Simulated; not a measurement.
Bh IX, configuration [Rn] 5f13 (the NIST ground configuration).

All-electron calculation, Dirac Kohn-Sham, relativistic LDA (MacDonald-Vosko exchange, VWN5 correlation), spin-unpolarised, spherical densities, finite nucleus; open shells fill j = l - 1/2 first; Fermi nuclear charge, rms radius 5.97 fm (estimated from 0.836 A^(1/3) + 0.57 fm). Program: a radial shooting solver on a logarithmic mesh with Libxc functionals.

Energy parts (hartree):
| part | energy |
|---|---|
| total | -41635.0872 |
| kinetic | 56301.0187 |
| electron-nucleus | -112137.1319 |
| Hartree | 14693.6037 |
| exchange-correlation | -492.5777 |

Orbitals (lengths in bohr, moments of r in powers of bohr; <r^-3> diverges for s and p1/2):
orbital,occ.,eigenvalue (hartree),<r^-3>,small-component weight
1s1/2,2,-6169.394,-,1.82e-01
2s1/2,2,-1229.961,-,4.43e-02
2p1/2,2,-1195.367,-,4.47e-02
2p3/2,4,-892.8488,61310,3.50e-02
3s1/2,2,-328.3710,-,1.55e-02
3p1/2,2,-311.8894,-,1.56e-02
3p3/2,4,-239.3912,16300,1.27e-02
3d3/2,4,-213.7542,2954,1.26e-02
3d5/2,6,-200.5583,2050,1.19e-02
4s1/2,2,-94.07468,-,5.97e-03
4p1/2,2,-86.16869,-,5.89e-03
4p3/2,4,-65.86865,4670,4.76e-03
4d3/2,4,-53.53024,820.9,4.55e-03
4d5/2,6,-50.07153,550.5,4.30e-03
4f5/2,6,-33.74122,147.7,3.96e-03
4f7/2,8,-32.73900,135.0,3.86e-03
5s1/2,2,-26.16316,-,2.20e-03
5p1/2,2,-22.72680,-,2.09e-03
5p3/2,4,-17.09256,1288,1.64e-03
5d3/2,4,-12.07597,200.9,1.42e-03
5d5/2,6,-11.24935,131.8,1.32e-03
6s1/2,2,-7.45840,-,6.22e-04
6p1/2,2,-6.27505,-,5.43e-04
5f5/2,6,-5.43207,24.34,8.99e-04
5f7/2,7,-5.27297,21.83,8.63e-04
6p3/2,4,-5.11972,259.0,4.04e-04

The highest occupied level is 6p3/2 at -139.31 eV. The electron density at the nucleus is 2.196e+07 e/bohr^3.

The run behind this needed 0.19 s of wall time on one thread (processor not recorded).
